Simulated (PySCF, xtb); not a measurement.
C₃H₇O, SMILES CC(C)=[OH+], charge +1.

Harmonic wavenumbers (cm⁻¹) from GFN2-xTB run with xtb at its own minimum, in rising order: 78, 144, 383, 467, 483, 693, 866, 898, 958, 1009, 1039, 1076, 1322, 1333, 1337, 1363, 1374, 1412, 1434, 1519, 2943, 2944, 3030, 3037, 3039, 3052, 3294.

Problem. What does PySCF 2.14.0 with B3LYP-D3(BJ)/def2-SVP give at its own minimum? (Estimate from the structure and the level; the computed values follow.)

Solution. 107, 138, 401, 484, 514, 719, 844, 916, 943, 1064, 1079, 1149, 1335, 1349, 1383, 1401, 1424, 1445, 1485, 1621, 3005, 3015, 3098, 3107, 3157, 3181, 3655. Paired by order, the mean absolute difference is 58 cm⁻¹ and the zero-point energies are 57.9 and 60.1 kcal/mol.
